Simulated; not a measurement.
# One reagent, a row of partners

Four-centre ligand exchange: HF meets different compounds of Si. Each row is one chosen step, not always the lowest open to these reactants.

Gas-phase electronic energies, without zero-point energy, by CCSD(T) at an estimated basis limit (MP2 extrapolated from triple and quadruple zeta, plus CCSD(T) − MP2 in triple zeta); the program, def2-TZVPP and QZVPP, frozen cores, on PBE0-D4/def2-TZVP structures. Extrapolation: Hartree–Fock as exp(−7.88 √X), correlation as X^−2.97. All energies, in eV, count from the separated reactants, without counterpoise correction; the start and end structures are the complexes reached by relaxing down from the saddle, and deeper ones may exist. Brackets give SMILES, or, where every atom is bracketed, only which atoms are joined. Steps whose reference was doubtful or whose search ended elsewhere are left out.

| reactants | products | broken | formed | start structure | saddle | end structure | saddle by PBE0-D4/TZ |
| --- | --- | --- | --- | --- | --- | --- | --- |
| CH₆OSi ([CH3][O][SiH3]) + HF | CH₅FOSi ([CH3][O][SiH2][F]) + H₂ | F–H, H–Si | F–Si, H–H | -0.099 | 1.235 | -1.432 | 1.037 |
| Si₂H₆O ([SiH3][O][SiH3]) + HF | Si₂H₅OF ([F][SiH2][O][SiH3]) + H₂ | F–H, H–Si | F–Si, H–H | -0.092 | 1.294 | -1.421 | 1.096 |
| C₃H₁₀Si (C[SiH](C)C) + HF | C₃H₉FSi (C[Si](C)(C)F) + H₂ | F–H, H–Si | F–Si, H–H | -0.142 | 1.355 | -1.397 | 1.173 |
| C₂H₈Si (C[SiH2]C) + HF | C₂H₇FSi (C[SiH](C)F) + H₂ | F–H, H–Si | F–Si, H–H | -0.123 | 1.412 | -1.329 | 1.220 |
| SiHF₃ ([F][SiH]([F])[F]) + HF | SiF₄ ([F][Si]([F])([F])[F]) + H₂ | F–H, H–Si | F–Si, H–H | -0.121 | 1.452 | -1.293 | 1.244 |
| SiH₃Cl ([SiH3][Cl]) + HF | SiH₂ClF ([F][SiH2][Cl]) + H₂ | F–H, H–Si | F–Si, H–H | -0.141 | ? | -1.251 | 1.296 |

**Question.** Fit a straight line of the saddle against the PBE0-D4 saddle to the 5 complete rows, and use it to predict the missing value.

**Answer.** Means: x̄ = 1.154, ȳ = 1.350. Σ(x − x̄)(y − ȳ) = 0.03007 and Σ(x − x̄)² = 0.02987, so the slope is 1.007 (correlation 0.99). For x = 1.296: y = 1.350 + 1.007 × (1.296 − (1.154)) = 1.493 eV. The calculation gives 1.509 eV, so the line misses by 0.016 eV (this x lies outside the fitted range).

Above its own start structure that saddle lies 1.650 eV.

**Question.** How do the PBE0-D4 saddles lie against the coupled-cluster estimate?

**Answer.** All lower, by 0.182 to 0.213 eV.

T1 diagnostic: at most 0.013.

For scale, one of the runs: CCSD(T)/def2-TZVPP, 320 basis functions, launched by `dft run in.yaml --threads 8 --pin off --events-out ev --progress --plain --max-ram 19148MiB`. Hardware: 8 CPU threads of an Arm Neoverse V1, shared host. Wall time 5.1 min; peak host memory 13 GiB.
